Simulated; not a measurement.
Job for B(H)2(OH)(MeCN) (C2H6BNO), SMILES BO.C(#N)C (of its parts, which are bonded in the computed structure), neutral, multiplicity 1, PBE-D3(BJ)/def2-SVP.

Input:
```yaml
crystal:
  periodic: [false, false, false]
  atoms:
    - {symbol: B, position_ang: [1.23510786, -0.47150060, -1.11577831]}
    - {symbol: H, position_ang: [1.48884567, -1.64862788, -0.87114261]}
    - {symbol: H, position_ang: [2.14028178, 0.30946531, -0.85611348]}
    - {symbol: O, position_ang: [0.53626452, -0.16658608, -2.30511871]}
    - {symbol: H, position_ang: [0.07264979, -0.93751010, -2.64674388]}
    - {symbol: C, position_ang: [-1.33568878, 0.58650518, 2.18630430]}
    - {symbol: C, position_ang: [-0.48050794, 0.19256666, 1.07775409]}
    - {symbol: N, position_ang: [0.20019850, -0.11111387, 0.19944761]}
    - {symbol: H, position_ang: [-1.58305898, -0.28921073, 2.80493656]}
    - {symbol: H, position_ang: [-2.26712190, 1.02594264, 1.79871812]}
    - {symbol: H, position_ang: [-0.82146086, 1.33349827, 2.80970306]}
basis:
  gaussian:
    orbitals: def2-SVP
hamiltonian:
  xc: pbe
  dispersion: d3bj
relax: {f_tol: 0.002, max_steps: 200}
```

Program output:

```
WARN dft: RAYON_NUM_THREADS=1 ignored (pool sized by the plan → 1); use --threads N
Functional definition: PBE
integrals: 0.04 GiB planned
1133 factors; their error is unknown
mean field: 0.24 GiB planned
mean field evaluation 1: about -6362.1405 eV, gradient 6.9e1 eV
mean field evaluation 2: about -6283.9566 eV, gradient 1.8e2 eV
mean field evaluation 4: about -6371.9188 eV, gradient 1.8e1 eV
mean field evaluation 8: about -6372.5879 eV, gradient 1.9e-1 eV
mean field evaluation 16: about -6372.5488 eV, gradient 3.4e-4 eV
mean field -6372.54878781 eV, -234.1868484832 hartree, gradient 1.3e-5 eV, S^2 0.000000; 0 other end points of the search recorded, 0 dependent functions left out
the calculation of the forces begins
reference -6372.54882811 eV, -234.1868499644 hartree; 19, 19 occupied and 81, 81 virtual orbitals, 1133 factors
relax step   1: F+E_penalty+E_count = -6372.71857745 eV  Δ(F+E_penalty+E_count) = +0.000e0 eV  max|allowed force component| = 1.401e0 eV/Å  Δτ_max = 0.0000 Å  (28 SCF iters, accepted)
these checks for a lower state are left out or cut short: starts, cluster_reference, orbital_swaps, neighbouring_geometries, increment
integrals: 0.04 GiB planned
1133 factors; their error is unknown
mean field: 0.24 GiB planned
mean field -6372.57102123 eV, -234.1876655463 hartree, gradient 9.6e-6 eV, S^2 0.000000; 0 other end points of the search recorded, 0 dependent functions left out
the calculation of the forces begins
reference -6372.57106161 eV, -234.1876670305 hartree; 19, 19 occupied and 81, 81 virtual orbitals, 1133 factors
relax step   2: F+E_penalty+E_count = -6372.74043410 eV  Δ(F+E_penalty+E_count) = -2.186e-2 eV  max|allowed force component| = 2.563e-1 eV/Å  Δτ_max = 0.0158 Å  (30 SCF iters, accepted)
these checks for a lower state are left out or cut short: starts, cluster_reference, orbital_swaps, neighbouring_geometries, increment
integrals: 0.04 GiB planned
1133 factors; their error is unknown
mean field: 0.24 GiB planned
mean field evaluation 32: about -6372.5777 eV, gradient 9.6e-6 eV
mean field -6372.57769833 eV, -234.1879109255 hartree, gradient 9.6e-6 eV, S^2 0.000000; 0 other end points of the search recorded, 0 dependent functions left out
the calculation of the forces begins
reference -6372.57773875 eV, -234.1879124109 hartree; 19, 19 occupied and 81, 81 virtual orbitals, 1133 factors
relax step   3: F+E_penalty+E_count = -6372.74753294 eV  Δ(F+E_penalty+E_count) = -7.099e-3 eV  max|allowed force component| = 2.622e-1 eV/Å  Δτ_max = 0.0153 Å  (30 SCF iters, accepted)
these checks for a lower state are left out or cut short: starts, cluster_reference, orbital_swaps, neighbouring_geometries, increment
integrals: 0.04 GiB planned
1133 factors; their error is unknown
mean field: 0.24 GiB planned
mean field -6372.58165960 eV, -234.1880564992 hartree, gradient 2.1e-5 eV, S^2 0.000000; 0 other end points of the search recorded, 0 dependent functions left out
the calculation of the forces begins
reference -6372.58169995 eV, -234.1880579822 hartree; 19, 19 occupied and 81, 81 virtual orbitals, 1133 factors
relax step   4: F+E_penalty+E_count = -6372.75276814 eV  Δ(F+E_penalty+E_count) = -5.235e-3 eV  max|allowed force component| = 1.833e-1 eV/Å  Δτ_max = 0.0493 Å  (29 SCF iters, accepted)
these checks for a lower state are left out or cut short: starts, cluster_reference, orbital_swaps, neighbouring_geometries, increment
integrals: 0.04 GiB planned
1133 factors; their error is unknown
mean field: 0.24 GiB planned
mean field -6372.58383370 eV, -234.1881363958 hartree, gradient 9.2e-6 eV, S^2 0.000000; 0 other end points of the search recorded, 0 dependent functions left out
the calculation of the forces begins
reference -6372.58387407 eV, -234.1881378795 hartree; 19, 19 occupied and 81, 81 virtual orbitals, 1133 factors
relax step   5: F+E_penalty+E_count = -6372.75443883 eV  Δ(F+E_penalty+E_count) = -1.671e-3 eV  max|allowed force component| = 2.380e-2 eV/Å  Δτ_max = 0.0142 Å  (30 SCF iters, accepted)
these checks for a lower state are left out or cut short: starts, cluster_reference, orbital_swaps, neighbouring_geometries, increment
integrals: 0.04 GiB planned
1133 factors; their error is unknown
mean field: 0.24 GiB planned
mean field -6372.58387691 eV, -234.1881379841 hartree, gradient 7.6e-6 eV, S^2 0.000000; 0 other end points of the search recorded, 0 dependent functions left out
the calculation of the forces begins
reference -6372.58391726 eV, -234.1881394668 hartree; 19, 19 occupied and 81, 81 virtual orbitals, 1133 factors
relax step   6: F+E_penalty+E_count = -6372.75460175 eV  Δ(F+E_penalty+E_count) = -1.629e-4 eV  max|allowed force component| = 1.459e-2 eV/Å  Δτ_max = 0.0051 Å  (24 SCF iters, accepted)
these checks for a lower state are left out or cut short: starts, cluster_reference, orbital_swaps, neighbouring_geometries, increment
integrals: 0.04 GiB planned
1133 factors; their error is unknown
mean field: 0.24 GiB planned
mean field -6372.58393067 eV, -234.1881399594 hartree, gradient 9.7e-6 eV, S^2 0.000000; 0 other end points of the search recorded, 0 dependent functions left out
the calculation of the forces begins
reference -6372.58397101 eV, -234.1881414422 hartree; 19, 19 occupied and 81, 81 virtual orbitals, 1133 factors
relax step   7: F+E_penalty+E_count = -6372.75468518 eV  Δ(F+E_penalty+E_count) = -8.344e-5 eV  max|allowed force component| = 2.461e-2 eV/Å  Δτ_max = 0.0118 Å  (31 SCF iters, accepted)
these checks for a lower state are left out or cut short: starts, cluster_reference, orbital_swaps, neighbouring_geometries, increment
integrals: 0.04 GiB planned
1133 factors; their error is unknown
mean field: 0.24 GiB planned
mean field evaluation 64: about -6372.5839 eV, gradient 2.5e-4 eV
mean field -6372.58394935 eV, -234.1881406460 hartree, gradient 2.0e-5 eV, S^2 0.000000; 0 other end points of the search recorded, 0 dependent functions left out
the calculation of the forces begins
reference -6372.58398971 eV, -234.1881421291 hartree; 19, 19 occupied and 81, 81 virtual orbitals, 1133 factors
relax step   8: F+E_penalty+E_count = -6372.75473656 eV  Δ(F+E_penalty+E_count) = -5.138e-5 eV  max|allowed force component| = 5.163e-3 eV/Å  Δτ_max = 0.0056 Å  (22 SCF iters, accepted)
these checks for a lower state are left out or cut short: starts, cluster_reference, orbital_swaps, neighbouring_geometries, increment
integrals: 0.04 GiB planned
1133 factors; their error is unknown
mean field: 0.24 GiB planned
mean field -6372.58396599 eV, -234.1881412574 hartree, gradient 2.2e-5 eV, S^2 0.000000; 0 other end points of the search recorded, 0 dependent functions left out
the calculation of the forces begins
reference -6372.58400635 eV, -234.1881427406 hartree; 19, 19 occupied and 81, 81 virtual orbitals, 1133 factors
relax step   9: F+E_penalty+E_count = -6372.75474579 eV  Δ(F+E_penalty+E_count) = -9.225e-6 eV  max|allowed force component| = 3.902e-3 eV/Å  Δτ_max = 0.0016 Å  (22 SCF iters, accepted)
these checks for a lower state are left out or cut short: starts, cluster_reference, orbital_swaps, neighbouring_geometries, increment
integrals: 0.04 GiB planned
1133 factors; their error is unknown
mean field: 0.24 GiB planned
mean field -6372.58396368 eV, -234.1881411726 hartree, gradient 1.4e-5 eV, S^2 0.000000; 0 other end points of the search recorded, 0 dependent functions left out
the calculation of the forces begins
reference -6372.58400404 eV, -234.1881426560 hartree; 19, 19 occupied and 81, 81 virtual orbitals, 1133 factors
relax step  10: F+E_penalty+E_count = -6372.75475344 eV  Δ(F+E_penalty+E_count) = -7.657e-6 eV  max|allowed force component| = 8.490e-4 eV/Å  Δτ_max = 0.0038 Å  (22 SCF iters, accepted)
integrals: 0.04 GiB planned
1133 factors; their error is unknown
mean field: 0.24 GiB planned
mean field evaluation 96: about -6372.5840 eV, gradient 3.7e-4 eV
mean field -6372.58396368 eV, -234.1881411726 hartree, gradient 1.4e-5 eV, S^2 0.000000; 1 other end points of the search recorded, 0 dependent functions left out
the calculation of the forces begins
reference -6372.58400404 eV, -234.1881426560 hartree; 19, 19 occupied and 81, 81 virtual orbitals, 1133 factors
Total energy: -6372.75479381 eV, -234.1944190642 hartree
Atom 0 at     1.199947    -0.460307    -1.078584 Å, force    -0.000328    -0.000469    -0.000068 eV/Å
Atom 1 at     1.486536    -1.648829    -0.854752 Å, force     0.000019    -0.000403    -0.000492 eV/Å
Atom 2 at     2.143330     0.304815    -0.836698 Å, force     0.000478     0.000614     0.000203 eV/Å
Atom 3 at     0.510529    -0.143946    -2.291328 Å, force     0.000155     0.000846     0.000759 eV/Å
Atom 4 at     0.051618    -0.930720    -2.626576 Å, force    -0.000467    -0.000849    -0.000486 eV/Å
Atom 5 at    -1.322867     0.579374     2.164749 Å, force     0.000111    -0.000044     0.000354 eV/Å
Atom 6 at    -0.461824     0.184330     1.065913 Å, force    -0.000047     0.000164    -0.000195 eV/Å
Atom 7 at     0.234304    -0.120627     0.182186 Å, force     0.000157     0.000099     0.000173 eV/Å
Atom 8 at    -1.575369    -0.295920     2.796300 Å, force     0.000016     0.000150     0.000211 eV/Å
Atom 9 at    -2.262216     1.014090     1.768076 Å, force     0.000220    -0.000077    -0.000619 eV/Å
Atom 10 at    -0.818479     1.341169     2.792681 Å, force    -0.000314    -0.000031     0.000160 eV/Å
Dipole moment:    -0.986353     0.095310     1.109261 e Å
```

Self-consistency was reached.
